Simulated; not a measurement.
Reactions of C$_{2}$H$_{5}$BrTe, SMILES `CC(Br)[TeH]`.

Gas-phase electronic energies from the program, PBE0-D4/def2-TZVP geometries. CBS: MP2 limit from def2 TZ/QZ plus the TZ coupled-cluster correction, frozen cores. This one scheme is used for every species. Elements past krypton have def2 core potentials. For As, Br, In, Te outer-core shells are correlated without core-valence functions, which leaves a few kJ/mol of doubt a bond. Scalar relativity is left out up to krypton. One conformer a species, not always the lowest.

(1) Order these by ΔE at CCSD(T)/CBS, lowest first. (Best estimate.)
A. `CC(Br)[TeH]` + `OC([SiH3])[SiH3]` → `[SiH3]C([SiH3])[TeH]` + `CC(O)Br`
B. `CC(Br)[TeH]` + `[SiH3][Al]1[CH2][O]1` → `[TeH][Al]1[CH2][O]1` + `CC([SiH3])Br`
C. `CC(Br)[TeH]` + `[AlH2][NH][SiH3]` → `[SiH3][NH][AlH][TeH]` + `CCBr`
D. `CC(Br)[TeH]` + `[CH3][In]([NH2])[Br]` → `[CH3][In]([NH2])[TeH]` + `CC(Br)Br`
E. `CC(Br)[TeH]` + `CCCBS` → `CCC[TeH]` + `CC(Br)BS`
F. `CC(Br)[TeH]` + `[SiH3]C[AsH2]` → `[AsH2]C[TeH]` + `CC([SiH3])Br`
G. `CC(Br)[TeH]` + `[NH2][AlH][SiH2]O` → `[NH2][AlH][SiH2][TeH]` + `CC(O)Br`
H. `CC(Br)[TeH]` + `C[SiH3]` → `C[SiH2][TeH]` + `CCBr`

Largest T1 diagnostic: 0.017, for `[SiH3][Al]1[CH2][O]1`.

## Answers

(1) C (-160.5 kJ/mol), B (-130.4 kJ/mol), H (-102.3 kJ/mol), A (-80.4 kJ/mol), E (-11.2 kJ/mol), F (+9.4 kJ/mol), G (+25.2 kJ/mol), D (+39.1 kJ/mol).

Wall-clock times of runs on species here: PBE0-D4/def2-TZVP vibrational analysis (16 runs), 18 s to 3.5 min each. They ran on 2 to 4 threads of various AMD EPYC, Arm Neoverse and Intel Xeon processors (where recorded), plus one NVIDIA H100 GPU for one of the runs. Some shared hosts and GPUs; development build.
